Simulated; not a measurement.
The same path of C2H6BFO2 + H2 (14 atoms, charge 0, multiplicity 1) was run 3 times with different band settings. Lost on the way: B1–F2, H7–H8. Made: B1–H8, F2–H7.

All numbers below come from RKS revPBE-D4/6-31G* in the program.

Relaxed end points:

```xyz
14
Properties=species:S:1:pos:R:3
B 0.503 0.418 -0.215
F 0.704 1.478 0.608
O 0.178 -0.820 0.284
C 0.008 -0.999 1.699
O 0.633 0.635 -1.559
C 0.423 -0.458 -2.466
H -1.395 2.453 1.649
H -2.046 2.678 1.938
H 0.763 -0.439 2.277
H -0.998 -0.666 2.012
H 0.110 -2.076 1.909
H -0.524 -0.984 -2.253
H 1.252 -1.186 -2.402
H 0.390 -0.034 -3.483
```

```xyz
14
Properties=species:S:1:pos:R:3
B -0.631 0.368 -0.159
F 1.149 2.021 1.268
O -0.105 -0.770 0.391
C -0.143 -0.936 1.820
O -0.491 0.653 -1.486
C 0.282 -0.238 -2.315
H 0.230 2.089 1.043
H -1.282 1.167 0.494
H 0.521 -0.198 2.299
H -1.171 -0.816 2.212
H 0.210 -1.956 2.043
H -0.223 -1.216 -2.414
H 1.287 -0.400 -1.890
H 0.367 0.233 -3.306
```

Common settings: movable images 5; climbing image yes; optimiser quadratic models (default); start path through a guess of the saddle point; iteration limit 60; end points relaxed.

| run | spring | force threshold |
| --- | --- | --- |
| 1 | 5.0 eV/Å² | 0.05 eV/Å |
| 2 | 5.0 eV/Å² | 0.5 eV/Å |
| 3 | 50.0 eV/Å² | 0.05 eV/Å |

Q: What does each run give, and how far can it be trusted?

A: Run 1: converged after 38 iterations, highest image 2.355 eV above the first end. Neighbouring images differ by up to 2.3 eV, so the band resolves the path poorly. A vibrational analysis at the climbing image gives one clearly imaginary mode, 1000i cm⁻¹: a first-order saddle point. Another band between the same ends, with other settings, climbed to 1.48 eV only, so this may not be the lowest route.
Run 2: converged after 6 iterations, highest image 1.638 eV above the first end. The threshold of 0.5 eV/Å is loose, so the images may lie well off the minimum-energy path. The order of the stationary point at the top wasn't checked.
Run 3: converged after 27 iterations, highest image 1.481 eV above the first end. The order of the stationary point at the top wasn't checked.
The orbitals stay closed-shell, which can raise the energy where a bond breaks towards radicals; this wasn't checked here.

Wall time of the runs: revPBE-D4/6-31G* relaxation (2 runs, 14 atoms), 20 s each; revPBE-D4/6-31G* vibrational analysis, 42 s; revPBE-D4/6-31G* path search (3 runs, 14 atoms), 30 s to 2.6 min each. They ran on 2 threads of AMD EPYC 9R45 (Zen 5). Launch command: `dft run input.yaml --threads 2 --pin off --max-ram 3072MiB --backend cpu --events-out ev --progress --plain --runs-dir out`. Each time covers all that its run computed. The hosts were shared, so the times are rough. The program was a development build.
